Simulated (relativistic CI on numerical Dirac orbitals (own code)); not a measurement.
Level scheme of Fm XC

Computed by Dirac-Coulomb-Breit CI, orbitals from a KLI potential per configuration, a model potential for QED, unscaled Slater integrals (own radial code, finite nucleus).

CI space (outside the closed core [Ne]): 3s, 3p, 3d, 4s, 4p, 4d, 4f, 5s, 5p, 5d, 5f, 5g, 6s, 6p, 6d, 7s, 7p. Levels of other configurations are missing.

The lowest level is 3s ²S1/2, with 100 % of that term; Hund's rules for 3s give ²S with J = 1/2, in agreement.

| No. | Configuration | Term | J | E (eV) | % | jj configuration (%) |
| --- | --- | --- | --- | --- | --- | --- |
| 1 | 3s | ²S | 1/2 | 0.0 | 100 | 3s (100) |
| 2 | 3p | ²P° | 1/2 | 263.8 | 100 | 3p1/2 (100) |
| 3 | 3p | ²P° | 3/2 | 1919.0 | 100 | 3p3/2 (100) |
| 4 | 3d | ²D | 3/2 | 2189.9 | 100 | 3d3/2 (100) |
| 5 | 3d | ²D | 5/2 | 2525.7 | 100 | 3d5/2 (100) |
| 6 | 4s | ²S | 1/2 | 6958.8 | 100 | 4s (100) |
| 7 | 4p | ²P° | 1/2 | 7065.8 | 100 | 4p1/2 (100) |
| 8 | 4p | ²P° | 3/2 | 7742.5 | 100 | 4p3/2 (100) |
| 9 | 4d | ²D | 3/2 | 7844.9 | 100 | 4d3/2 (100) |
| 10 | 4d | ²D | 5/2 | 7990.0 | 100 | 4d5/2 (100) |
| 11 | 4f | ²F° | 5/2 | 8039.1 | 100 | 4f5/2 (100) |
| 12 | 4f | ²F° | 7/2 | 8103.3 | 100 | 4f7/2 (100) |
| 13 | 5s | ²S | 1/2 | 10018.6 | 100 | 5s (100) |
| 14 | 5p | ²P° | 1/2 | 10071.6 | 100 | 5p1/2 (100) |
| 15 | 5p | ²P° | 3/2 | 10410.4 | 100 | 5p3/2 (100) |
| 16 | 5d | ²D | 3/2 | 10460.3 | 100 | 5d3/2 (100) |
| 17 | 5d | ²D | 5/2 | 10535.0 | 100 | 5d5/2 (100) |
| 18 | 5f | ²F° | 5/2 | 10559.6 | 100 | 5f5/2 (100) |
| 19 | 5f | ²F° | 7/2 | 10592.7 | 100 | 5f7/2 (100) |
| 20 | 5g | ²G | 7/2 | 10595.9 | 100 | 5g7/2 (100) |
| 21 | 5g | ²G | 9/2 | 10615.4 | 100 | 5g9/2 (100) |
| 22 | 6s | ²S | 1/2 | 11624.1 | 100 | 6s (100) |
| 23 | 6p | ²P° | 1/2 | 11654.0 | 100 | 6p1/2 (100) |
| 24 | 6p | ²P° | 3/2 | 11846.8 | 100 | 6p3/2 (100) |
| 25 | 6d | ²D | 3/2 | 11874.9 | 100 | 6d3/2 (100) |
| 26 | 6d | ²D | 5/2 | 11918.2 | 100 | 6d5/2 (100) |
| 27 | 7s | ²S | 1/2 | 12568.4 | 100 | 7s (100) |
| 28 | 7p | ²P° | 1/2 | 12586.8 | 100 | 7p1/2 (100) |
| 29 | 7p | ²P° | 3/2 | 12706.7 | 100 | 7p3/2 (100) |

Energies count from the lowest computed level; ° marks odd parity. Filled j subshells are mostly left out of the jj labels.

The mean weight of the leading LS term, summed over parents, in these 29 levels is 100 %, and that of the leading jj configuration (from the same eigenvectors) 100 %.

At this charge energies of transitions that change n are usually good to better than 1 %, and those within a shell (Δn = 0) to a few per cent.

The run behind this took 0.76 s of wall time on one thread (processor not recorded).
